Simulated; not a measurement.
C2H6As2 (`C=C[AsH][AsH2]`). Charge 0, multiplicity 1.

```xyz
10

C    -1.159   -1.249    0.840
C    -0.723   -0.049    0.482
As   -0.390    0.376   -1.381
As    1.976    0.985   -1.226
H    -1.326   -1.506    1.882
H    -1.367   -2.024    0.109
H    -0.521    0.712    1.232
H    -0.805    1.840   -1.284
H     2.382   -0.447   -0.905
H     1.934    1.361    0.250
```

(1) What are the harmonic wavenumbers in cm⁻¹ at PBE0-D4/def2-TZVP (finite differences of forces, unscaled)? (An estimate is asked.)

(2) Is this a minimum?

(3) Give the ideal-gas thermochemistry at 298.15 K and 1 bar (rigid rotor, harmonic oscillator; point group C1, symmetry number 1).

(4) And at 400, 500, 600, 800 and 1000 K?

(5) Rotational constants (cm⁻¹)?

## Answers

(1) Computed: 60, 138, 147, 251, 297, 532, 539, 598, 643, 750, 803, 980, 990, 1015, 1023, 1271, 1425, 1667, 2192, 2198, 2220, 3137, 3168, 3223.

(2) Yes, all 24 modes are real.

(3) Zero-point energy 175.0 kJ/mol; H(298) − E = 195.7 kJ/mol; entropy 358.2 J/(mol·K), of which translation 173.6, rotation 117.6, vibration 67.0; G(298) − E = 88.9 kJ/mol. Modes under 100 cm⁻¹ are hindered rotations or soft bends, so the harmonic entropy is rough.

(4) 
```csv
T (K),H − E (kJ/mol),S (J/mol/K),G − E (kJ/mol)
400,207.2,391.4,50.6
500,220.2,420.4,10.0
600,234.7,446.7,-33.3
800,266.7,492.7,-127.4
1000,302.1,532.1,-230.0
```

(5) 0.1733, 0.04504, 0.03764.

Wall-clock times of runs on this molecule (10 atoms): PBE0-D4/def2-TZVP relaxation, 50 s; PBE0-D4/def2-TZVP vibrational analysis, 3.2 min. They ran on 4 threads (processor not recorded). The program was a development build.
